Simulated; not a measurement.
Results of a calculation; reference values are marked as such.
Ionisation of the uranium ion U+, [Rn] 5f3 7s2, to [Rn] 5f4 as the strength of local exchange is varied. Level of theory: Dirac Kohn-Sham, Slater X-alpha exchange (alpha = 2/3 is LDA exchange), no correlation, spin-unpolarised, spherical densities, finite nucleus; open shells fill j = l - 1/2 first; Fermi nuclear charge, rms radius 5.8571 fm (a radial shooting solver on a logarithmic mesh with Libxc functionals).

| alpha | E(U+) (hartree) | exchange (hartree) | IE (eV) | -e of the level emptied (eV) | <r> of it (bohr) |
|---|---|---|---|---|---|
| 0.578 | -27980.6081 | -392.9485 | 12.284 | 8.610 (7s1/2) | 3.809 |
| 0.622 | -28010.5373 | -423.3207 | 12.047 | 8.871 (7s1/2) | 3.773 |
| 0.84 | -28159.3017 | -574.7518 | 10.601 | 10.238 (7s1/2) | 3.606 |
| 0.904 | -28203.1265 | -619.5084 | 10.098 | 10.659 (7s1/2) | 3.560 |
| 0.914 | -28209.9803 | -626.5140 | 10.017 | 10.725 (7s1/2) | 3.553 |
| ? | -28041.1804 | -454.4499 | 11.784 | 9.144 (7s1/2) | 3.738 |

Which alpha was used in the last row?

Answer. alpha = 0.667. NIST Atomic Spectra Database: 11.6 +/- 0.4 eV (measured). The Delta-SCF value meets it near alpha = 0.69. Spin polarisation and multiplet splitting are left out, so open shells lie too high by an amount that depends on their filling.

Beside tabulated values, note that spin-unpolarised runs miss the spin-polarisation part of the exchange energy of open shells.

Run times: 12 timed runs behind this took 0.39 to 0.49 s of wall time each (median 0.41 s), on one thread (processor not recorded).
